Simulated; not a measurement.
Results of a calculation; reference values are marked as such.
All-electron atom: N+ in [He] 2s1 2p2 3s1 (not the ground configuration). Level of theory: non-relativistic Kohn-Sham, PBE, spin-polarised, spherical densities, point nucleus; open shells are filled with parallel spins first (a radial shooting solver on a logarithmic mesh with Libxc functionals).

Local quantities along the radius. ELF = 1/(1 + alpha^2) is the electron localisation function; alpha = (tau - tau_W)/tau_unif compares the Pauli kinetic energy density with that of the uniform gas (summed over spins).

r (bohr),ELF,alpha
0.008103,1.000,0.002195
0.01038,1.000,0.002292
0.0132,1.000,0.002418
0.01692,1.000,0.002595
0.02168,1.000,0.002843
0.02756,1.000,0.003183
0.03531,1.000,0.003698
0.04489,1.000,0.004457
0.05753,1.000,0.005712
0.07313,1.000,0.007776
0.09371,1.000,0.01172
0.1201,1.000,0.01987
0.1527,0.999,0.03815
0.1956,0.992,0.08925
0.2487,0.944,0.2437
0.3187,0.626,0.7726
0.4051,0.223,1.868
0.5192,0.228,1.842
0.6653,0.575,0.8591
0.8458,0.812,0.4812
1.084,0.858,0.4074
1.378,0.767,0.5519
1.766,0.332,1.418
2.245,0.079,3.411
2.876,0.296,1.544
3.686,0.944,0.2443
4.686,0.998,0.04448
6.004,1.000,0.008970
7.633,1.000,0.002053
9.782,1.000,0.0004864

On this mesh the ELF has minima near r = 0.46, 2.2 bohr, which separate the shells, and maxima near 1.1 (0.86).

Self-consistent cycle (total energy in hartree, residual of the potential): 1: -53.052461, 5e-01; 2: -53.061520, 3e-01; 3: -53.069110, 1e-02; 4: -53.069156, 2e-03; 5: -53.069159, 4e-04; 6: -53.069159, 1e-04; 7: -53.069159, 9e-06; 8: -53.069159, 2e-06; 9: -53.069159, 2e-07; 10: -53.069159, 3e-07; 11: -53.069159, 9e-09; 12: -53.069159, 7e-10.

The calculation behind this took 0.12 s of wall time on one thread of Arm Neoverse N1. The host was shared with other jobs.
